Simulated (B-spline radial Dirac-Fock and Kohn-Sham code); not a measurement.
**X-ray scattering factor of Ra⁵⁰⁺**

System: the Ra⁵⁰⁺ ion, configuration [Kr] 4d2.

Method: Dirac-Fock orbitals of the configuration average with a finite nucleus. Computed with an atomic code on a B-spline grid. f₀ is the Fourier transform of the spherical electron density, S the Waller-Hartree incoherent function, and s = sin θ/λ.

| s (Å⁻¹) | f₀ | S |
| --- | --- | --- |
| 0 | 38.000 | 0.000 |
| 0.05 | 37.969 | 0.029 |
| 0.1 | 37.876 | 0.116 |
| 0.15 | 37.722 | 0.259 |
| 0.2 | 37.509 | 0.456 |
| 0.25 | 37.238 | 0.706 |
| 0.3 | 36.911 | 1.003 |
| 0.35 | 36.531 | 1.344 |
| 0.4 | 36.101 | 1.725 |
| 0.45 | 35.626 | 2.141 |
| 0.5 | 35.107 | 2.587 |
| 0.6 | 33.959 | 3.551 |
| 0.7 | 32.691 | 4.581 |
| 0.8 | 31.338 | 5.644 |
| 0.9 | 29.933 | 6.715 |
| 1 | 28.509 | 7.775 |
| 1.1 | 27.095 | 8.812 |
| 1.2 | 25.715 | 9.817 |
| 1.4 | 23.129 | 11.722 |
| 1.6 | 20.846 | 13.475 |
| 1.8 | 18.892 | 15.074 |
| 2 | 17.240 | 16.519 |
| 2.5 | 14.061 | 19.518 |
| 3 | 11.620 | 21.901 |
| 3.5 | 9.572 | 23.932 |
| 4 | 7.915 | 25.704 |
| 5 | 5.839 | 28.565 |
| 6 | 4.867 | 30.663 |

f₀ starts at the number of electrons, 38, and has fallen to half at s ≈ 1.79 Å⁻¹. The sum of ⟨r²⟩ over the electrons is 1.685 bohr².
